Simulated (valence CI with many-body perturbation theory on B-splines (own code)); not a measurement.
## Mc: electric-dipole lines

Method: configuration interaction combined with many-body perturbation theory (CI+MBPT): five valence electrons over a frozen Dirac-Fock core [Rn] 5f14 6d10, a basis of 11 s, 11 p, 10 d, 8 f, 5 g, 2 h functions for each j, with the one-electron correlation potential Σ1 (screened to all orders), the two-electron term Σ2, the three-electron term Σ3, Breit, model QED; selected single and double excitations, second order for the rest, scaled by the run's own slope (own B-spline code, finite nucleus).

Mean errors against measured p-block spectra of neutral and singly charged atoms are about 60 cm⁻¹ for light ones, 150 cm⁻¹ for heavy ones and 200 to 350 for 6p and 7p shells, the worst levels three or four times that.

Lines 51 to 100 of 114 in falling wavelength, among levels below 40155 cm⁻¹, chosen from the strongest by gf and those to the six lowest levels. Wavelengths and rates use the calculated energies, so an error of 300 cm⁻¹ moves a line at 1734 nm by 5.2 % and its rate by three times that or more. Electric multipoles are in the length gauge, E1 and E2 with the static RPA response of the core. Weak lines are less certain than strong ones. Lines between different terms over intervals too small for the method are left out, as are lines whose strength nearly cancels. The highest levels of a list are the least certain.

Levels are named by their leading jj configuration (3d3/2^4 stands for four electrons in 3d with j = 3/2), which in mixed levels can hold well under half, so a name can repeat and another be missing.

| λ vac (nm) | Upper | Lower | A (s⁻¹) | S (a.u.) with core polarisation | S without |
| --- | --- | --- | --- | --- | --- |
| 1734 | (6f5/2 7s^2 7p1/2^2) J=5/2 | (7s^2 7p1/2^2 7d5/2) J=5/2 | 1.02e+06 | 1.57e+01 | 1.58e+01 |
| 1720 | (7s^2 7p1/2^2 10d3/2) J=3/2 | (7s^2 7p1/2^2 9p1/2) J=1/2 | 2.13e+05 | 2.14e+00 | 2.12e+00 |
| 1689 | (7s^2 7p1/2^2 9s) J=1/2 | (7s^2 7p1/2^2 8p1/2) J=1/2 | 4.47e+06 | 2.13e+01 | 2.12e+01 |
| 1647 | (7s^2 7p1/2^2 12s) J=1/2 | (7s^2 7p1/2^2 9p1/2) J=1/2 | 2.83e+05 | 1.25e+00 | 1.24e+00 |
| 1607 | (6f5/2 7s^2 7p1/2^2) J=5/2 | (7s^2 7p1/2^2 7d3/2) J=3/2 | 1.51e+07 | 1.86e+02 | 1.87e+02 |
| 1590 | (7s^2 7p1/2^2 10p1/2) J=1/2 | (7s^2 7p1/2^2 9s) J=1/2 | 1.72e+05 | 6.81e-01 | 6.99e-01 |
| 1490 | (7s^2 7p1/2^2 10p3/2) J=3/2 | (7s^2 7p1/2^2 9s) J=1/2 | 6.31e+05 | 4.12e+00 | 4.14e+00 |
| 1456 | (7s^2 7p1/2^2 8d3/2) J=3/2 | (7s^2 7p1/2^2 8p3/2) J=3/2 | 1.41e+06 | 8.58e+00 | 8.60e+00 |
| 1413 | (7s^2 7p1/2^2 8d5/2) J=5/2 | (7s^2 7p1/2^2 8p3/2) J=3/2 | 6.65e+06 | 5.56e+01 | 5.57e+01 |
| 1396 | (7s^2 7p1/2 7p3/2^2) J=3/2 | (7s^2 7p1/2^2 9s) J=1/2 | 1.12e+06 | 6.04e+00 | 6.04e+00 |
| 1356 | (7s^2 7p1/2^2 10s) J=1/2 | (7s^2 7p1/2^2 8p3/2) J=3/2 | 2.68e+05 | 6.61e-01 | 6.71e-01 |
| 1318 | (7s^2 7p1/2^2 10p3/2) J=3/2 | (7s^2 7p1/2^2 7d5/2) J=5/2 | 1.79e+05 | 8.11e-01 | 8.01e-01 |
| 1312 | (7s^2 7p1/2^2 10p1/2) J=1/2 | (7s^2 7p1/2^2 7d3/2) J=3/2 | 3.34e+05 | 7.45e-01 | 7.29e-01 |
| 1244 | (7s^2 7p1/2 7p3/2^2) J=3/2 | (7s^2 7p1/2^2 7d5/2) J=5/2 | 2.95e+04 | 1.12e-01 | 1.12e-01 |
| 1243 | (7s^2 7p1/2^2 10p3/2) J=3/2 | (7s^2 7p1/2^2 7d3/2) J=3/2 | 9.62e+03 | 3.65e-02 | 3.64e-02 |
| 1233 | (7s^2 7p1/2^2 11p1/2) J=1/2 | (7s^2 7p1/2^2 9s) J=1/2 | 3.52e+04 | 6.51e-02 | 6.91e-02 |
| 1212 | (7s^2 7p1/2^2 7f7/2) J=7/2 | (7s^2 7p1/2^2 7d5/2) J=5/2 | 4.84e+06 | 3.40e+01 | 3.44e+01 |
| 1211 | (7s^2 7p1/2^2 7f5/2) J=5/2 | (7s^2 7p1/2^2 7d5/2) J=5/2 | 3.21e+05 | 1.69e+00 | 1.71e+00 |
| 1209 | (7s^2 7p1/2^2 8p1/2) J=1/2 | (7s^2 7p1/2^2 8s) J=1/2 | 1.76e+07 | 3.06e+01 | 3.13e+01 |
| 1181 | (7s^2 7p1/2^2 11p3/2) J=3/2 | (7s^2 7p1/2^2 9s) J=1/2 | 9.81e+05 | 3.19e+00 | 3.20e+00 |
| 1177 | (7s^2 7p1/2 7p3/2^2) J=3/2 | (7s^2 7p1/2^2 7d3/2) J=3/2 | 7.17e+01 | 2.31e-04 | 1.79e-04 |
| 1148 | (7s^2 7p1/2^2 7f5/2) J=5/2 | (7s^2 7p1/2^2 7d3/2) J=3/2 | 5.06e+06 | 2.26e+01 | 2.29e+01 |
| 1093 | (7s^2 7p1/2^2 12p1/2) J=1/2 | (7s^2 7p1/2^2 9s) J=1/2 | 1.94e+03 | 2.51e-03 | 3.09e-03 |
| 1076 | (7s^2 7p1/2^2 9d3/2) J=3/2 | (7s^2 7p1/2^2 8p3/2) J=3/2 | 6.79e+05 | 1.67e+00 | 1.68e+00 |
| 1070 | (7s^2 7p1/2^2 11p3/2) J=3/2 | (7s^2 7p1/2^2 7d5/2) J=5/2 | 1.23e+05 | 2.96e-01 | 2.94e-01 |
| 1065 | (7s^2 7p1/2^2 9d5/2) J=5/2 | (7s^2 7p1/2^2 8p3/2) J=3/2 | 3.87e+06 | 1.38e+01 | 1.39e+01 |
| 1059 | (7s^2 7p1/2^2 11p1/2) J=1/2 | (7s^2 7p1/2^2 7d3/2) J=3/2 | 2.30e+05 | 2.70e-01 | 2.64e-01 |
| 1058 | (7s^2 7p1/2^2 8f7/2) J=7/2 | (7s^2 7p1/2^2 7d5/2) J=5/2 | 1.71e+06 | 7.98e+00 | 8.09e+00 |
| 1057 | (7s^2 7p1/2^2 8f5/2) J=5/2 | (7s^2 7p1/2^2 7d5/2) J=5/2 | 1.10e+05 | 3.87e-01 | 3.92e-01 |
| 1026 | (7s^2 7p1/2^2 11s) J=1/2 | (7s^2 7p1/2^2 8p3/2) J=3/2 | 1.02e+05 | 1.09e-01 | 1.12e-01 |
| 1020 | (7s^2 7p1/2^2 11p3/2) J=3/2 | (7s^2 7p1/2^2 7d3/2) J=3/2 | 1.82e+03 | 3.82e-03 | 3.69e-03 |
| 1009 | (7s^2 7p1/2^2 8f5/2) J=5/2 | (7s^2 7p1/2^2 7d3/2) J=3/2 | 1.82e+06 | 5.53e+00 | 5.61e+00 |
| 954.6 | (7s^2 7p1/2^2 8d3/2) J=3/2 | (7s^2 7p1/2^2 8p1/2) J=1/2 | 1.42e+06 | 2.44e+00 | 2.37e+00 |
| 954.1 | (7s^2 7p1/2^2 12p1/2) J=1/2 | (7s^2 7p1/2^2 7d3/2) J=3/2 | 1.15e+05 | 9.86e-02 | 9.56e-02 |
| 926.4 | (7s^2 7p1/2^2 10d3/2) J=3/2 | (7s^2 7p1/2^2 8p3/2) J=3/2 | 3.85e+05 | 6.05e-01 | 6.09e-01 |
| 922.2 | (7s^2 7p1/2^2 10d5/2) J=5/2 | (7s^2 7p1/2^2 8p3/2) J=3/2 | 2.39e+06 | 5.54e+00 | 5.57e+00 |
| 910.6 | (7s^2 7p1/2^2 10s) J=1/2 | (7s^2 7p1/2^2 8p1/2) J=1/2 | 1.82e+06 | 1.36e+00 | 1.35e+00 |
| 904.9 | (7s^2 7p1/2^2 12s) J=1/2 | (7s^2 7p1/2^2 8p3/2) J=3/2 | 2.96e+04 | 2.17e-02 | 2.27e-02 |
| 841.6 | (7s^2 7p1/2^2 8p3/2) J=3/2 | (7s^2 7p1/2^2 8s) J=1/2 | 3.64e+07 | 4.28e+01 | 4.32e+01 |
| 774.8 | (7s^2 7p1/2^2 9d3/2) J=3/2 | (7s^2 7p1/2^2 8p1/2) J=1/2 | 1.64e+06 | 1.51e+00 | 1.48e+00 |
| 748.9 | (7s^2 7p1/2^2 11s) J=1/2 | (7s^2 7p1/2^2 8p1/2) J=1/2 | 9.40e+05 | 3.90e-01 | 3.84e-01 |
| 694.3 | (7s^2 7p1/2^2 10d3/2) J=3/2 | (7s^2 7p1/2^2 8p1/2) J=1/2 | 1.07e+06 | 7.09e-01 | 6.98e-01 |
| 682.1 | (7s^2 7p1/2^2 12s) J=1/2 | (7s^2 7p1/2^2 8p1/2) J=1/2 | 5.36e+05 | 1.68e-01 | 1.65e-01 |
| 597.2 | (7s^2 7p1/2^2 8s) J=1/2 | (7s^2 7p1/2^2 7p3/2) J=3/2 | 6.70e+07 | 1.41e+01 | 1.47e+01 |
| 593.0 | (7s^2 7p1/2^2 9p1/2) J=1/2 | (7s^2 7p1/2^2 8s) J=1/2 | 2.45e+05 | 5.05e-02 | 6.30e-02 |
| 550.4 | (7s^2 7p1/2^2 9p3/2) J=3/2 | (7s^2 7p1/2^2 8s) J=1/2 | 8.63e+06 | 2.84e+00 | 2.90e+00 |
| 488.2 | (7s^2 7p1/2^2 10p1/2) J=1/2 | (7s^2 7p1/2^2 8s) J=1/2 | 5.74e+03 | 6.60e-04 | 1.81e-03 |
| 478.3 | (7s^2 7p1/2^2 10p3/2) J=3/2 | (7s^2 7p1/2^2 8s) J=1/2 | 8.03e+05 | 1.74e-01 | 1.82e-01 |
| 468.2 | (7s^2 7p1/2 7p3/2^2) J=3/2 | (7s^2 7p1/2^2 8s) J=1/2 | 3.53e+06 | 7.15e-01 | 7.27e-01 |
| 448.4 | (7s^2 7p1/2^2 11p1/2) J=1/2 | (7s^2 7p1/2^2 8s) J=1/2 | 1.04e+04 | 9.29e-04 | 3.44e-04 |

The calculation behind this needed 5 min on one thread of Intel Xeon at 2.3 GHz. The host was shared, so the time is rough.
